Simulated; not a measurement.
Species: C2H2Cl2, charge 0, singlet. C2H2Cl2 ((E)-1,2-dichloroethene, SMILES Cl/C=C/Cl).
B3LYP-D3(BJ)/def2-TZVP minimum from the program:
```xyz
6

Cl     2.1224     0.3583    -0.0131
C      0.5508    -0.3656     0.0034
C     -0.5508     0.3656    -0.0034
Cl    -2.1224    -0.3583     0.0131
H      0.5535    -1.4450     0.0193
H     -0.5535     1.4450    -0.0193
```

Total energies in hartree. Open shells are spin-unrestricted; no spin-orbit coupling. Correlated methods leave the cores frozen. No relativity. For partners of very few electrons the exact lower level stands in for a higher one. The restricted determinant of C2H2Cl2 (Cl/C=C/Cl, singlet) is unstable towards broken spin symmetry in at least one set run.

| species | HF/cc-pV(T+d)Z | CCSD(T)/cc-pV(T+d)Z | HF/cc-pV(Q+d)Z | CCSD(T)/cc-pV(Q+d)Z | CCSD(T)/cc-pV(D+d)Z | CCSDT(Q)/cc-pV(D+d)Z |
|---|---|---|---|---|---|---|
| 1: C2H2Cl2 (SMILES Cl/C=C/Cl) | -995.93629 | -996.71035 | -995.94843 | -996.77956 | -996.48586 | -996.48829 |
| 2: Cl (doublet) | -459.48556 | -459.67356 | -459.48916 | -459.69449 | -459.60403 | -459.60445 |
| 3: C (triplet) | -37.69157 | -37.78076 | -37.69331 | -37.78654 | -37.76038 | -37.76071 |
| 4: H (doublet) | -0.49981 | -0.49981 | -0.49995 | -0.49995 | -0.49928 | -0.49928 |

### Question
Work out the atomisation energy (electronic, to ground-state atoms) in kcal/mol: take Hartree-Fock from cc-pV(Q+d)Z, extrapolate the CCSD(T) correlation energy as X^-3 (X = 3, 4), and add CCSDT(Q) - CCSD(T) in cc-pV(D+d)Z. 1 hartree = 627.51 kcal/mol.

### Answer

Species 1: correlation (64·(-0.83113) - 27·(-0.77406))/37 = -0.87278; step -0.00243; E1 = -995.94843 + (-0.87278) + (-0.00243) = -996.82364
Species 2: correlation (64·(-0.20533) - 27·(-0.18800))/37 = -0.21798; step -0.00042; E2 = -459.48916 + (-0.21798) + (-0.00042) = -459.70756
Species 3: correlation (64·(-0.09323) - 27·(-0.08919))/37 = -0.09618; step -0.00033; E3 = -37.69331 + (-0.09618) + (-0.00033) = -37.78982
Species 4: correlation (64·(0.00000) - 27·(0.00000))/37 = 0.00000; step +0.00000; E4 = -0.49995 + (0.00000) + (+0.00000) = -0.49995
-1·E1 +2·E2 +2·E3 +2·E4 = 0.82898 hartree = 520.2 kcal/mol.
